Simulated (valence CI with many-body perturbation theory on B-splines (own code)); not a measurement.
# Valence orbitals of Bk26+

Computed by valence CI with perturbative core correlation (CI+MBPT): three valence electrons over a frozen Dirac-Fock core [Xe] 4f14, a basis of 9 s, 9 p, 10 d, 8 f, 5 g, 3 h, 1 i functions for each j, with the one-electron correlation potential Σ1 (screened to all orders), the two-electron term Σ2, the three-electron term Σ3, Breit, model QED; selected single and double excitations, second order for the rest (own B-spline code, finite nucleus).

No measured spectrum was set against this ion. As an estimate, large intervals hold to a few tenths of a per cent, small ones and those within an open d or f shell to about a per cent. Only levels of the ground parity were solved; by the run's estimate the other parity begins above the list, which can be wrong where configurations are misplaced.

These are the spectroscopic orbitals of the CI (the correlating ones are not listed), shaped by the core and the other valence electrons. h is the expectation value of the core's Dirac-Fock operator, without the valence repulsion; Σ1 is computed up to l = 3 at one energy for each symmetry, that of its lowest orbital but kept below the first core excitation, so for empty shells it is not the orbital's own correlation shift; Breit and QED include the response of the core.

```tsv
Orbital	h (hartree)	Σ1 (cm⁻¹)	Breit (cm⁻¹)	QED (cm⁻¹)	⟨r⟩ (bohr)
6s1/2	-22.673	-15161	3538	2983	1.005
7s1/2	-14.797	-5888	1854	1559	1.535
8s1/2	-10.451	-3066	1076	919	2.175
6p1/2	-21.334	-14207	5387	316	1.040
7p1/2	-14.074	-5878	2894	172	1.585
8p1/2	-10.015	-3135	1690	104	2.241
6p3/2	-19.892	-10548	2477	449	1.121
7p3/2	-13.302	-4706	1378	251	1.679
8p3/2	-9.5503	-2596	970	153	2.353
5d3/2	-29.406	-19652	4373	-624	0.6829
6d3/2	-17.783	-9097	1946	-203	1.185
7d3/2	-12.129	-4508	1084	-109	1.781
5d5/2	-28.803	-18233	2435	-313	0.6997
6d5/2	-17.508	-8975	1164	-79.1	1.206
7d5/2	-11.976	-4480	676	-40.8	1.805
5f5/2	-23.286	-32985	540	-496	0.7615
6f5/2	-14.987	-9695	372	-198	1.315
5f7/2	-23.145	-29032	-285	-385	0.7683
6f7/2	-14.913	-9247	-19.2	-148	1.322
5g7/2	-18.161		-482	-217	0.8497
5g9/2	-18.153		-728	-197	0.8511
```

Among the shells of the start configuration 5d3, Σ1 is largest in size for 5d3/2, where it is 0.30 % of h.

Lowest root of each symmetry, sizes in configuration state functions:

```tsv
J	Parity	Roots	Reference	Variational	Second order	Change by selected CI (cm⁻¹)	Change by second order (cm⁻¹)
1/2	even	2	40	3245	9794	-2035	-2
3/2	even	5	71	6298	21004	-2217	-2
5/2	even	5	85	7693	25932	-1457	-1
7/2	even	3	80	7285	24248	-1969	-3
9/2	even	3	68	6570	23624	-2091	-3
11/2	even	1	44	4546	21366	-2193	-4
```

The calculation behind this took 82 s of wall time on one thread of Arm Neoverse V1. The host was shared with other jobs.
